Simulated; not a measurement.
Task: Name a neutral molecule of B, C, O and H with LUMO energy (B3LYP/def2-TZVPP) between -1.05 and -0.75 eV and LUMO energy (PBE0/def2-TZVPP) between -1.00 and -0.70 eV (PBE0-D4/def2-TZVP geometry).

Result: `CBCCO` (-1.04 eV, -0.80 eV); `OB1BC1` (-1.02 eV, -0.82 eV); `BOC1CO1` (-0.99 eV, -0.73 eV); `CBOC(=O)O` (-1.00 eV, -0.75 eV). Other molecules can fit too; these were computed, each in one conformer that needn't be the lowest.

B3LYP here is the variant with VWN-RPA as its local correlation; programs differ in this.

Wall-clock times of runs on species here: PBE0-D4/def2-TZVP vibrational analysis (3 runs), 60 s to 3.1 min each. They ran on 2 to 4 threads of Arm Neoverse V2 or virtual AMD Turin. Shared hosts; development build.
